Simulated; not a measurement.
Program: an electronic-structure code. Geometries: PBE0-D4/def2-TZVP. ΔE: electronic, gas phase. CCSD(T)/CBS is the MP2 limit (def2-TZVPP, def2-QZVPP) plus CCSD(T) − MP2 in def2-TZVPP, frozen cores. This one scheme is used for every species. DFT in def2-TZVPP. One conformer a species, not always the lowest.

Reaction (ligand exchange at the Al–Cl bond): `[OH][Al]([Cl])[O][SiH3]` + CH₃OH → `C[O][Al]([OH])[O][SiH3]` + HCl

```tsv
species	B2PLYP energy (Eh)
`[OH][Al]([Cl])[O][SiH3]`	-1144.85482
CH₃OH	-115.68264
`C[O][Al]([OH])[O][SiH3]`	-799.83979
HCl	-460.68739
```

**Question.** Work out ΔE.

**Answer.** ΔE = (-799.83979) + (-460.68739) − (-1144.85482) − (-115.68264) = 0.01028 Eh = +27.0 kJ/mol. CCSD(T)/CBS gives +29.7 kJ/mol.

Largest T1 diagnostic among the species: 0.012.

Leaving LDA and LC-ωPBE aside and taking each functional with its dispersion term where it has one, the values, not all of them listed here, spread over 10.9 kJ/mol, from BLYP-D4 to HSE06-D4. LDA lies −7.0 kJ/mol from PBE without D4. In def2-TZVPP, CCSD(T) changes the Hartree–Fock value by −7.2 kJ/mol (the triples alone add +0.0 kJ/mol) and MP2 changes it by −5.4 kJ/mol. At CCSD(T), def2-SVP lies −4.5 kJ/mol from the extrapolated value and def2-TZVPP −3.7 kJ/mol.

Wall times of runs on species here: PBE0-D4/def2-TZVP vibrational analysis (4 runs), 1.5 s to 1.9 min each. They ran on 2 to 4 threads of AMD EPYC 7R13 or Arm Neoverse V1 (where recorded), plus one NVIDIA H100 GPU for one of the runs. Some shared hosts and GPUs; development build.
